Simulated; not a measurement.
H, configuration 1s(up 1, down 0) (the NIST ground configuration).

All-electron calculation, non-relativistic Kohn-Sham, r2SCAN, spin-polarised, spherical densities, point nucleus; meta-GGA in the generalised Kohn-Sham scheme. Program: a radial shooting solver on a logarithmic mesh with Libxc functionals.

Energy parts (hartree):
total: -0.50017
kinetic: 0.50017
electron-nucleus: -0.99998
Hartree: 0.31034
exchange-correlation: -0.31071

Orbitals (lengths in bohr, moments of r in powers of bohr; <r^-3> diverges for s and p1/2):
orbital  occ.  eigenvalue (hartree)   <1/r>  <r^-3>  <r^4>    <r>
1s up       1              -0.29494  1.0000       -  25.17  1.517

The highest occupied level is 1s up at -8.026 eV. Spin moment in Bohr magnetons: 1. Summed over all electrons, <r^2> = 3.105 bohr^2, which gives a Langevin (diamagnetic) susceptibility term of -2.46 x 10^-6 cm^3/mol. Virial ratio -V/T = 2.00000.

Time and hardware: the run behind this needed 0.02 s of wall time on one thread (processor not recorded).
